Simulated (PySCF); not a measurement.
# What went wrong, or what changed?

The sound run of Yb(MeCOO)3 (singlet in the valence; each metal's 4f electrons, 13 of them, lie in its core potential, out of spins and levels) uses PySCF 2.14.0, RKS BP86, Yb lcecp-1-SVP with ECP59, O def2-SVP, C def2-SVP, H def2-SVP; non-relativistic Hamiltonian with scalar-relativistic core potentials where named; density fitting; no spin-orbit coupling, grid (50, 194), threshold 1e-8 and 55 cycles at the relaxed geometry. This run, with dm0 from free metal ions and neutral atoms, differs:

```python
mol = gto.M(atom='''
Yb     0.00000    -0.00000    -0.00123
O      1.99319     0.25466     1.07242
O      1.99592    -0.23607    -1.09183
C      2.64492     0.01041    -0.01052
C      4.15293    -0.00534     0.00468
H      4.55980    -0.02972    -1.02216
H      4.53186     0.87499     0.56005
H      4.49299    -0.90697     0.55614
O     -1.21714     1.59883     1.07242
O     -0.79351     1.84655    -1.09183
C     -1.33148     2.28536    -0.01052
C     -2.07184     3.59921     0.00468
H     -2.25416     3.96376    -1.02216
H     -3.02369     3.48721     0.56004
H     -1.46104     4.34453     0.55614
O     -0.77606    -1.85348     1.07242
O     -1.20240    -1.61048    -1.09183
C     -1.31344    -2.29577    -0.01052
C     -2.08109    -3.59387     0.00468
H     -2.30564    -3.93404    -1.02216
H     -1.50817    -4.36220     0.56004
H     -3.03195    -3.43756     0.55614''',
    basis={'Yb': 'lcecp-1-SVP', 'O': 'def2-SVP', 'C': 'def2-SVP', 'H': 'def2-SVP'},
    ecp={'Yb': 'lcecp-1-SVP'},
    charge=0, spin=0)
mf = dft.RKS(mol, xc='B88,P86')
mf.grids.atom_grid = (50, 194)  # f atoms: unpruned, at least (60, 302)
mf = mf.density_fit()  # fitting sets: Yb AutoAux, O def2-universal-JKFIT, C def2-universal-JKFIT, H def2-universal-JKFIT
mf.conv_tol = 1e-08; mf.max_cycle = 3
mf.kernel(dm0)
```

Question: What was changed, and how did it end?

Answer: The cycle limit was cut. The SCF did not converge. These settings are unsound on purpose: the numbers aren't the compound's.
```
init E= -729.961780305982
cycle= 1 E= -724.202228732885  delta_E= 5.76  |g|= 1.59  |ddm|= 5.15
cycle= 2 E= -722.16359533949  delta_E= 2.04  |g|= 3.61  |ddm|= 4.71
cycle= 3 E= -724.709003382653  delta_E= -2.55  |g|= 0.165  |ddm|= 3.35
SCF not converged.
```

Run from Python with OMP_NUM_THREADS=4; the lines above give its settings.
It took 4.2 s on 4 threads of Arm Neoverse V2 (shared host).

No frequency check is given that shows the relaxed geometry to be a minimum, and it was reached by following one of several unstable modes of a saddle point. An lcecp potential fixes the number of 4f electrons, so in runs with it no electron can move into or out of that shell.
